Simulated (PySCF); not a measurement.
# Ionisation energy of Bk⁵⁹⁺ by level of theory

Bk⁵⁹⁺ [Kr] 4d2 (3F) → Bk⁶⁰⁺ [Kr] 4d1 (2D), as a difference of total energies. Calculation: PySCF 2.14, in an even-tempered Gaussian basis (18 s from 9.2 bohr⁻², ratio 2.5; 14 p from 12 bohr⁻², ratio 2.5; 8 d from 12 bohr⁻², ratio 2.5; 4 f from 48 bohr⁻², ratio 2.7; 3 g from 73 bohr⁻², ratio 2.7); scalar relativity by spin-free X2C-1e. Correlated levels: outer shells: [Ar] 3d10 frozen; virtual orbitals above 40 to 60 times the deepest correlated orbital energy dropped. The calculations carry no spin-orbit coupling.

```tsv
method	ionisation energy (eV)
UHF	3754.2
LDA	3755.6
PBE	3756.0
PBE0	3756.0
r2SCAN	3755.9
MP2 (outer shells)	3753.9
SCS-MP2 (outer shells)	3753.9
```

Spin-orbit coupling is strong in these open shells (close to jj coupling). The scalar numbers leave it out and a first-order estimate fails, so it can dominate the gap to the real levels.

Breit and QED terms and the two-electron picture change are absent.

For comparison: 3797 ± 7 eV (theoretical estimate listed by NIST; NIST Atomic Spectra Database, ionization energies).
